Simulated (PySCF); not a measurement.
## One change at a time: excitation energies

Computed with PySCF, TDDFT wB97X-D/def2-SVPD, vertical, gas phase, core orbitals frozen in the response. Geometries: PBE0-D3(BJ)/def2-SVP; one conformer of each isolated species. Triplets are in the Tamm–Dancoff approximation. 'Strongest' means the level of largest summed f among the lowest 15 singlets; it needn't be the same kind of state in each. Atoms past krypton carry core potentials; spin–orbit coupling is left out.

Parent: Cu(CO)Cl (`[O+]#[C-]->[Cu][Cl]`), with lowest singlet excitation energy 4.41 eV, lowest triplet energy 4.18 eV, LUMO energy -0.99 eV, energy of the strongest computed level 5.36 eV. Its spectrum: 4.41 eV (f 0.000); 4.49 eV (f 0.000 summed over 2 states); 4.54 eV (f 0.049 summed over 2 states); 5.14 eV (f 0.000 summed over 2 states); 5.34 eV (f 0.050).

How do these changes move the values? anion: Cl to Br (`[O+]#[C-]->[Cu][Br]`); anion: Cl to NH2 (`[NH2][Cu]<-[C-]#[O+]`); anion: Cl to SMe (`C[S][Cu]<-[C-]#[O+]`); anion: Cl to OH (`[O+]#[C-]->[Cu][OH]`); anion: Cl to SiH3 (`[O+]#[C-]->[Cu][SiH3]`); anion: Cl to CN (`N#[C][Cu]<-[C-]#[O+]`); anion: Cl to I (`[O+]#[C-]->[Cu][I]`); anion: Cl to H (`[H][Cu]<-[C-]#[O+]`); anion: Cl to F (`[O+]#[C-]->[Cu][F]`).

| change | SMILES | Δ S1 (eV) | Δ T1 (eV) | Δ LUMO (eV) | Δ strongest (eV) |
| --- | --- | --- | --- | --- | --- |
| anion: Cl to Br | [O+]#[C-]->[Cu][Br] | -0.19 | -0.15 | -0.02 | -0.37 |
| anion: Cl to NH2 | [NH2][Cu]<-[C-]#[O+] | -1.46 | -1.41 | +0.59 | -1.56 |
| anion: Cl to SMe | C[S][Cu]<-[C-]#[O+] | -1.48 | -1.30 | +0.15 | -1.90 |
| anion: Cl to OH | [O+]#[C-]->[Cu][OH] | -0.52 | -0.53 | +0.37 | +0.26 |
| anion: Cl to SiH3 | [O+]#[C-]->[Cu][SiH3] | -0.98 | -1.05 | +0.09 | +1.01 |
| anion: Cl to CN | N#[C][Cu]<-[C-]#[O+] | -0.05 | -0.09 | -0.39 | +0.45 |
| anion: Cl to I | [O+]#[C-]->[Cu][I] | -0.55 | -0.46 | -0.02 | -0.89 |
| anion: Cl to H | [H][Cu]<-[C-]#[O+] | -0.84 | -0.86 | +0.35 | +1.43 |
| anion: Cl to F | [O+]#[C-]->[Cu][F] | -0.06 | -0.13 | +0.16 | +0.71 |

S1 falls most with anion: Cl to SMe (-1.48 eV); all changes lower it. S1 is simply the lowest singlet of each species and needn't be the same kind of state throughout. Over these 9 changes the shifts of S1 and of the HOMO–LUMO gap correlate with r = 0.89.

Cost: 10 timed runs behind this (TDDFT wB97X-D/def2-SVPD; inputs of 4 to 8 atoms) took 5.3 to 66 s of wall time each (median 13 s), on one thread of AMD EPYC (where recorded). Some hosts were shared with other jobs.
